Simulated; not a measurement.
A set of 12 reactions (group exchange), with CCSD(T)/CBS values in kJ/mol:

```json
{"reaction": "`B[SiH](F)I` + `N=CCF` → `B[SiH](F)CC=N` + `FI`", "ΔE": "167.8"}
{"reaction": "`[GaH2][I]` + `C=C(F)[SiH2]N` → `N[SiH2][GaH2]` + `C=C(F)I`", "ΔE": "192.7"}
{"reaction": "`FC(F)(F)CBr` + `CBr` → `BrCCBr` + `FC(F)F`", "ΔE": "-3.2"}
{"reaction": "`CC(=O)OC(C)=O` + `CC(C)=O` → `CC(=O)CC(C)=O` + `CC(=O)O`", "ΔE": "-9.0"}
{"reaction": "`CCCOC(=O)OC` + `CCCl` → `CCCOC(=O)CCCl` + CH₃OH", "ΔE": "25.6"}
{"reaction": "`C=C(N)[SiH2][SiH3]` + `F[SiH2]OCI` → `F[SiH2]O[SiH2][SiH3]` + `C=C(N)CI`", "ΔE": "-178.3"}
{"reaction": "`FCCC(F)(F)CF` + `C[SiH3]` → `FCCC[SiH3]` + `FCC(F)F`", "ΔE": "27.5"}
{"reaction": "`[NH2][SnH2][SiH2]O` + `NC(O)(F)F` → `[NH2][SnH2][F]` + `NC(O)(F)[SiH2]O`", "ΔE": "-43.6"}
{"reaction": "`N#C[SiH2]CF` + CH₄ → `CC[SiH2]C#N` + H–F", "ΔE": "-70.5"}
{"reaction": "`C=NB[SeH]` + `CCl` → `C=NBCCl` + H₂Se", "ΔE": "53.7"}
{"reaction": "`BCB(N)[SiH3]` + GeH₄ → `N[B]([SiH3])[GeH3]` + `BC`", "ΔE": "12.2"}
{"reaction": "`[OH][Ga]([Cl])[O][SiH3]` + `CSCO` → `CSC(O)[SiH3]` + `[OH][Ga]([OH])[Cl]`", "ΔE": "126.0"}
```

Calculated with an electronic-structure code (gas phase, PBE0-D4/def2-TZVP geometries, no zero-point term in ΔE). CCSD(T)/CBS is the MP2 limit (def2-TZVPP, def2-QZVPP) plus CCSD(T) − MP2 in def2-TZVPP, frozen cores. This one scheme is used for every species. Functionals use def2-TZVPP. B3LYP here is the variant with VWN-RPA as its local correlation; programs differ in this. Elements past krypton have def2 core potentials. For Br, Ga, Ge, I, Se, Sn outer-core shells are correlated without core-valence functions, which leaves a few kJ/mol of doubt a bond. Scalar relativity is left out up to krypton. Each species was taken in one conformer, which may not be the lowest. Close contacts that the SMILES don't draw, and that count in the energies: I···B 2.62 Å in `B[SiH](F)I`.

Problem. Give the mean, mean absolute and largest difference (level minus CCSD(T)/CBS, kJ/mol) for: PBE-D4, r2SCAN-D4, B3LYP-D4, ωB97M-V, PBE, B3LYP, HF/def2-TZVPP, MP2/def2-TZVPP, SCS-MP2/def2-TZVPP, CCSD(T)/def2-TZVPP, HF/def2-QZVPP, SCS-MP2/def2-QZVPP, HF/CBS(def2), MP2/CBS(def2). (Estimate.)

Solution. Computed: 
```tsv
level	mean	mean absolute	largest
PBE-D4	3.0	9.5	23.2
r2SCAN-D4	6.7	7.4	15.4
B3LYP-D4	2.8	5.1	18.3
ωB97M-V	4.0	4.9	11.9
PBE	4.1	10.3	22.5
B3LYP	4.4	6.6	26.3
HF/def2-TZVPP	8.8	13.6	35.0
MP2/def2-TZVPP	2.0	5.4	21.2
SCS-MP2/def2-TZVPP	1.6	3.8	8.5
CCSD(T)/def2-TZVPP	2.5	2.9	9.7
HF/def2-QZVPP	7.7	15.0	34.8
SCS-MP2/def2-QZVPP	-0.2	4.0	-8.8
HF/CBS(def2)	7.6	15.2	34.8
MP2/CBS(def2)	-0.4	5.3	14.9
```

The largest T1 diagnostic in the set is 0.015, for `CC(=O)OC(C)=O` (customary mark 0.02).

CCSD(T)/CBS is a level of theory with its own doubt, and the functionals carry their triple-zeta basis error, so these figures describe this set and don't rank the functionals.

Wall-clock times of runs on species here (2 to 20 atoms): PBE-D4/def2-TZVPP single point (48 runs), 0.2 to 13 s each on 2 to 4 threads, plus one NVIDIA H100 GPU for 5 of the runs; r2SCAN-D4/def2-TZVPP single point (48 runs), 0.5 to 11 s each on 2 to 4 threads, plus one NVIDIA H100 GPU for 5 of the runs; MP2/def2-QZVPP single point (37 runs), 4.6 to 59 s each on 2 to 4 threads, plus one NVIDIA H100 GPU for 7 of the runs; PBE0-D4/def2-TZVP vibrational analysis (31 runs), 1.2 s to 4 min each on 2 to 4 threads, plus one NVIDIA H100 GPU for 2 of the runs. They ran on various AMD EPYC, Arm Neoverse and Intel Xeon processors (where recorded). Some hosts and some GPUs were shared with other jobs. The program was a development build.
